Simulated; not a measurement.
The numbers below are computed, except where a source is named.
Db XII, configuration [Rn] 5f8 (the NIST ground configuration). Code: a radial shooting solver on a logarithmic mesh with Libxc functionals. Model: scalar-relativistic Kohn-Sham, PBEsol, spin-polarised, spherical densities, finite nucleus; open shells are filled with parallel spins first (spin-orbit coupling, left out, can overturn this in heavy ions); Fermi nuclear charge, rms radius 5.96 fm (estimated from 0.836 A^(1/3) + 0.57 fm).

Unscreened Slater integrals over Kohn-Sham orbitals (eV). They are taken over the spin-up orbitals. Empty in this configuration: 6d.

integral    value
F0(6p,6p)  20.469
F2(6p,6p)  11.314
F0(6p,5f)  23.558
F2(6p,5f)  10.046
G2(6p,5f)  4.8365
G4(6p,5f)  3.9400
F0(6p,6s)  21.917
G1(6p,6s)  13.582
F0(6p,6d)  18.451
F2(6p,6d)  9.7409
G1(6p,6d)  11.350
G3(6p,6d)  7.3144
F0(5f,5f)  31.140
F2(5f,5f)  16.065
F4(5f,5f)  10.775
F6(5f,5f)  8.0314
F0(5f,6s)  26.428
G3(5f,6s)  6.9729
F0(5f,6d)  20.417
F2(5f,6d)  7.4001
F4(5f,6d)  4.0131
G1(5f,6d)  2.6066
G3(5f,6d)  2.4850
G5(5f,6d)  2.0605
F0(6s,6s)  23.956
F0(6s,6d)  19.355
G2(6s,6d)  6.3212
F0(6d,6d)  17.070
F2(6d,6d)  9.3814
F4(6d,6d)  6.5094

Derived for the open shells (J is the average intra-shell exchange parameter used in DFT+U). 5f: F4/F2 = 0.671, F6/F2 = 0.500, J = (286 F2 + 195 F4 + 250 F6)/6435 = 1.353 eV.

Time and hardware: the run behind this needed 0.32 s of wall time on one thread (processor not recorded).
